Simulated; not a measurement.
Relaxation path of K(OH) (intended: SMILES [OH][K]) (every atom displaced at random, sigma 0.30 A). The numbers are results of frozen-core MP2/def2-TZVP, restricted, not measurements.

```xyz
3

K     -1.2938    -0.7511    -1.2695
O      0.3502    -0.2443     0.4388
H      0.9437     0.9954     0.8306
```
Charge 0, spin multiplicity 1.

Energy above the end point at the optimiser's evaluations (trial steps that it rejected included):

```
evaluation | kcal/mol
        1 | ############################## 58.71
        2 | ###### 11.92
        3 | #################### 38.40
        4 | ## 3.33
        5 | # 1.23
        6 |  0.54
        7 |  0.01
        8 |  0.00
        9 |  0.00
```

Distances along the way (Å):

| evaluation | O2–H3 | K1–O2 |
|---|---|---|
| 1 | 1.43 | 2.42 |
| 2 | 1.10 | 2.39 |
| 4 | 1.02 | 2.28 |
| 5 | 0.94 | 2.24 |
| 7 | 0.96 | 2.24 |
| 9 | 0.96 | 2.23 |

Outcome: the intended bonds are there; minimum (C∞v). Frozen core orbitals: 6, fewer than the noble-gas cores hold.
